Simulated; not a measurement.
The same substitution along the group F, Cl, Br, I.

Computed with an electronic-structure code on PBE0-D4/def2-TZVP structures; ΔE is electronic, products minus reactants. CCSD(T)/CBS adds triple-zeta CCSD(T) − MP2 to the extrapolated MP2 energy (def2 sets, frozen cores). This one scheme is used for every species. Elements past krypton have def2 core potentials. For Br, I, In outer-core shells are correlated without core-valence functions, which leaves a few kJ/mol of doubt a bond. Scalar relativity is left out up to krypton. Each species was taken in one conformer, which may not be the lowest.

```tsv
reaction	MP2/CBS(def2) (kJ/mol)	CCSD(T)/CBS(def2) (kJ/mol)
`CCF` + `[OH][InH2]` → `CC[O][InH2]` + H–F	5	9
`CCCl` + `[OH][InH2]` → `CC[O][InH2]` + HCl	40	34
`CCBr` + `[OH][InH2]` → `CC[O][InH2]` + HBr	51	43
`CCI` + `[OH][InH2]` → `CC[O][InH2]` + HI	66	55
```

Largest T1 diagnostic: 0.017, for `[OH][InH2]`.

Wall times of runs on species here: PBE0-D4/def2-TZVP vibrational analysis (10 runs), 1.2 s to 5.3 min each. They ran on 2 to 4 threads of various AMD EPYC and Arm Neoverse processors (where recorded). Some shared hosts; development build.
